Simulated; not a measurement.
**Abstraction of Br: C3H4BrF + C2H5Si → C3H4F + C2H5BrSi**

Species: C3H4BrF `FC/C=C\Br`, singlet; C2H5Si `C=C[SiH2]`, doublet; C3H4F `[H]/[C]=C/CF`, doublet; C2H5BrSi `C=C[SiH2]Br`, singlet. A radical takes Br: the energy is the difference in strength between the C–Br bond broken and the Si–Br bond made.

Shapes, held fixed at every level: PBE0-D4/def2-TZVP. Flexible molecules stand in one conformer, not always the lowest. Programs: an electronic-structure code. Electronic energies: no zero-point or thermal term.

Problem. Estimate ΔE of this reaction.

Solution. B2PLYP/def2-TZVPP gives ΔE = -49.9 kJ/mol; the levels span -95.8 to -29.4. The median of the levels is -49.9. No measured value is set beside it here. Spin contamination: C2H5Si (⟨S²⟩ up to 0.90), C3H4F (⟨S²⟩ up to 0.93). Open shells run unrestricted unless RO is named. Relativity is left out for Br unless named. Correlated rows may include outer-core shells of Br, which these sets cover unevenly.

| level | kind | ΔE (kJ/mol) |
| --- | --- | --- |
| HF/def2-TZVPP | Hartree–Fock | -95.8 |
| PBE-D4/def2-TZVPP | GGA | -29.4 |
| B3LYP-D4/def2-TZVPP | global hybrid | -45.7 |
| PBE0-D4/def2-TZVPP | global hybrid | -42.0 |
| wB97M-V/def2-TZVPP | range-separated hybrid | -54.5 |
| wB97X-V/def2-TZVPP | range-separated hybrid | -53.1 |
| B2PLYP/def2-TZVPP | double hybrid | -49.9 |

Cost: 30 timed runs behind this (inputs of 8 to 9 atoms) needed 1.8 s to 3.1 min of wall time each (median 6.8 s), on 2 to 4 threads of various AMD EPYC, Arm Neoverse and Intel Xeon processors (where recorded), plus one NVIDIA H100 GPU for one of the runs. Some hosts and some GPUs were shared, so the times are rough. The program was a development build.
